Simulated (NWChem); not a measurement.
System: C$_{3}$H$_{3}$NOSi; SMILES N#CC1=C[SiH2]O1

Input file for NWChem:

```
start job
memory heap 200 mb stack 900 mb global 1100 mb
geometry units angstroms noautosym nocenter noautoz
  N     -0.099276    -3.025228     0.000000
  C     -0.026252    -1.868952     0.000000
  C      0.094846    -0.439317     0.000000
  C      1.199421     0.346447     0.000000
  Si    -0.031466     1.729196     0.000000
  O     -1.052716     0.309959     0.000000
  H      2.245743     0.054284     0.000000
  H     -0.218067     2.545888     1.226934
  H     -0.218067     2.545888    -1.226934
end
basis spherical
  * library def2-svp
end
dft
  xc pbe0
  iterations 150
end
cosmo
  do_cosmo_smd true
  solvent water
end
task dft energy
```

Geometry: optimised at PBE0/def2-SVP. Solvent: water.

Level: PBE0/def2-SVP with SMD (1 M gas to 1 M solution), gas-phase geometry. Reactions with the solvent are ignored.

### Question
Give the results of this calculation. (PBE0/def2-SVP, SMD on the gas-phase geometry.) Quantities: solvation free energy (kcal/mol); cavity-dispersion-structure term (kcal/mol); dipole in solution (D).

### Answer
```
Property                                     Value
-------------------------------------------  -----
solvation free energy (kcal/mol)              -1.2
cavity-dispersion-structure term (kcal/mol)    5.3
dipole in solution (D)                        5.90
```
